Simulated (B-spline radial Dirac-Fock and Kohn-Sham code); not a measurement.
# Subshell cross sections of Ar⁴⁺, photon energy 5810 eV

System: argon as Ar⁴⁺, 1s2 2s2 2p6 3s2 3p2.

Calculated with a radial finite-basis atomic code, using a relativistic central-field model (Hartree-Slater potential of the initial state, Latter tail, multipole expansion of the photon field, Dirac-Fock thresholds). The asymmetry parameter β is from the dipole term alone. Kinetic energies are from the vacuum level. Open shells are spread statistically over j, without multiplet splitting.

The last column is dσ/dΩ = σ/(4π) · [1 + β P₂(cos θ)] at θ = 0° from the polarisation vector of linearly polarised light.

```csv
subshell,electrons,binding (eV),kinetic (eV),σ (kb),β,dσ/dΩ (kb/sr)
1s,2,3283.1,2526.9,17.3,2.00,4.13
2s,2,400.0,5410.0,1.13,2.00,0.270
2p1/2,2,323.0,5487.0,0.160,0.64,0.0210
2p3/2,4,320.9,5489.1,0.307,0.63,0.0399
3s,2,88.77,5721.2,0.159,2.00,0.0378
3p1/2,0.67,72.99,5737.0,0.00694,0.62,0.000893
3p3/2,1.33,72.72,5737.3,0.0133,0.60,0.00170
```

Branching ratios of the spin-orbit partners (statistical value in brackets): 2p 1.91 (2.00), 3p 1.92 (2.00).

Run: 2.2 s of CPU time on 1 thread of Intel(R) Xeon(R) 6975P-C (shared host), peak memory 0.31 GiB.
